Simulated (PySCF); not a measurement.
## 15N chemical shifts

Averaged over atoms made equivalent by symmetry, fast rotation or ring inversion, no relativistic terms, one computed conformer, no solvent. GFN2-xTB geometry; shielding tensors at PBE0/pcSseg-1 (GIAO); PySCF.

Shieldings were converted by a linear fit to measured shifts: 15N (scatter 6.3 ppm rms vs CH3NO2, solution or neat liquid). Occasional misses reach two or three times the rms, and more in compound classes unlike the fitted ones.

(1) Give the 15N shifts of `C=C1C[C@H]1CNCCC`, `N#Cc1nnco1`.

(2) Match the shifts -69.9, -93.7, -321.4 ppm to `C[C@H](N)C[SiH2][SiH2]CF`, `C=CC/C=C\C#N`, `Cc1ccncc1`.

## Answers

(1) 
```csv
compound,environment,δ (ppm)
C=C1C[C@H]1CNCCC,amine nitrogen,-333.3
[N:1]#[C:2][c:3]1[n:4][n:5][cH:6][o:7]1,N4: pyridine-type nitrogen of an azole,-35.1
[N:1]#[C:2][c:3]1[n:4][n:5][cH:6][o:7]1,N5: pyridine-type nitrogen of an azole,-60.5
[N:1]#[C:2][c:3]1[n:4][n:5][cH:6][o:7]1,N1: nitrile nitrogen,-81.2
```

(2) -69.9: Cc1ccncc1 (pyridine-type ring nitrogen); -93.7: C=CC/C=C\C#N (nitrile nitrogen); -321.4: C[C@H](N)C[SiH2][SiH2]CF (amine nitrogen).

Timing: 5 timed runs behind this (PBE0/pcSseg-1 NMR shielding; inputs of 8 to 24 atoms) needed 9.2 s to 2.1 min of wall time each (median 25 s), on one thread of AMD EPYC or Arm Neoverse V1 (where recorded). Some hosts were shared, so the times are rough.
